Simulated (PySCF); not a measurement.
Isomers of C4H12BP. Method used: PySCF 2.14.0, PBE0-D3(BJ)/def2-SVP geometry optimisation, gas phase. Energies are electronic, without zero-point or thermal terms, for one conformer each. No frequencies were run at this level. Point groups hold within 0.08 Å.

Problem. Rank from lowest to highest electronic energy at this level (kcal/mol).
A. `[CH3:1][C:2]([CH3:3])([CH3:4])[BH:5][PH2:6]` with C2–B5–P6–H -48° and -151°
B. `[CH3:1][CH2:2][CH2:3][B:4]([CH3:5])[PH2:6]` with C1–C2–C3–B4 -176°, C2–C3–B4–C5 20°, C3–B4–P6–H -138° and -38°
C. `[BH3-:1][P@@H+:2]([CH3:3])[CH2:4][CH:5]=[CH2:6]` with B1–P2–C4–C5 -179°, P2–C4–C5–C6 -100°

Solution. B (0.0), A (12.6), C (24.4).

```tsv
SMILES	E (Eh)	E rel (kcal/mol)	dipole (D)	point group	A, B, C (MHz)
CCCB(C)P	-525.27237	0.0	1.32	C1	5009, 1189, 995.7
CC(C)(C)BP	-525.25234	12.6	0.85	C1	4299, 1542, 1515
[BH3-][P@@H+](C)CC=C	-525.23346	24.4	5.03	C1	4935, 1574, 1339
```

Problem. How do the relative energies change in single points at PBE0/pcSseg-1 (no added dispersion term) on the same geometries?

Solution. 
| SMILES | PBE0-D3(BJ)/def2-SVP (kcal/mol) | PBE0/pcSseg-1 (kcal/mol) | shift |
| --- | --- | --- | --- |
| CCCB(C)P | 0.0 | 0.0 | 0.0 |
| CC(C)(C)BP | 12.6 | 12.7 | +0.1 |
| [BH3-][P@@H+](C)CC=C | 24.4 | 24.3 | -0.1 |

Each column counts from its own lowest isomer. The order is unchanged; the largest shift is 0.1 kcal/mol.

Wall time of the runs with 18 atoms in the input: PBE0/pcSseg-1 NMR shielding (3 runs), 20 to 48 s each; PBE0-D3(BJ)/def2-SVP geometry optimisation (3 runs), 50 s to 2.8 min each. They ran on one thread of Arm Neoverse N1 or Arm Neoverse V1. The times give a sense of scale, and aren't a controlled comparison. The hosts were shared with other jobs.
